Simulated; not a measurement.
Results of a calculation; reference values are marked as such.
All-electron atom: Th47+ in [Kr] 4d7 (the NIST ground configuration).

Code: a radial shooting solver on a logarithmic mesh with Libxc functionals. Model: scalar-relativistic Kohn-Sham, exchange-only LDA, spin-polarised, spherical densities, point nucleus; open shells are filled with parallel spins first (spin-orbit coupling, left out, can overturn this in heavy ions).

Energy parts (hartree):
total: -24932.2963
kinetic: 29336.3367
electron-nucleus: -59274.5628
Hartree: 5347.7875
exchange: -341.8576

Orbitals (lengths in bohr, moments of r in powers of bohr; <r^-3> diverges for s and p1/2):
\begin{tabular}{lrrr}
orbital & occ. & eigenvalue (hartree) & <r^-3> \\ \hline
1s up & 1 & -4124.155 & - \\
1s down & 1 & -4124.148 & - \\
2s up & 1 & -832.0301 & - \\
2s down & 1 & -831.8763 & - \\
2p up & 3 & -709.6745 & 43290 \\
2p down & 3 & -709.5397 & 43300 \\
3s up & 1 & -268.5910 & - \\
3s down & 1 & -268.4854 & - \\
3p up & 3 & -234.2775 & 10640 \\
3p down & 3 & -234.1643 & 10640 \\
3d up & 5 & -204.1700 & 1206 \\
3d down & 5 & -204.0268 & 1206 \\
4s up & 1 & -119.4117 & - \\
4s down & 1 & -119.0666 & - \\
4p up & 3 & -107.0378 & 3427 \\
4p down & 3 & -106.6990 & 3423 \\
4d up & 5 & -95.17378 & 379.5 \\
4d down & 2 & -94.83301 & 379.2 \\
5s up & 0 & -66.76852 & - \\
5s down & 0 & -66.59209 & - \\
5p up & 0 & -61.27523 & 1457 \\
5p down & 0 & -61.11462 & 1451 \\
\end{tabular}

The highest occupied level is 4d down at -2580.5 eV. Summed over all electrons, <r^2> = 2.244 bohr^2, which gives a Langevin (diamagnetic) susceptibility term of -1.78 x 10^-6 cm^3/mol. For comparison, the ionisation energy in NIST's Atomic Spectra Database is 2598 eV (theoretical). In exact Kohn-Sham theory the highest level is minus the ionisation energy, but local and semilocal functionals leave it too shallow, through self-interaction and a potential that decays too fast; potentials with the right tail come closer. Spin moment in Bohr magnetons: 3. The density falls to 0.001 e/bohr^3 at r = 0.90 bohr.

The calculation behind this took 0.21 s (wall time) on one thread (processor not recorded).
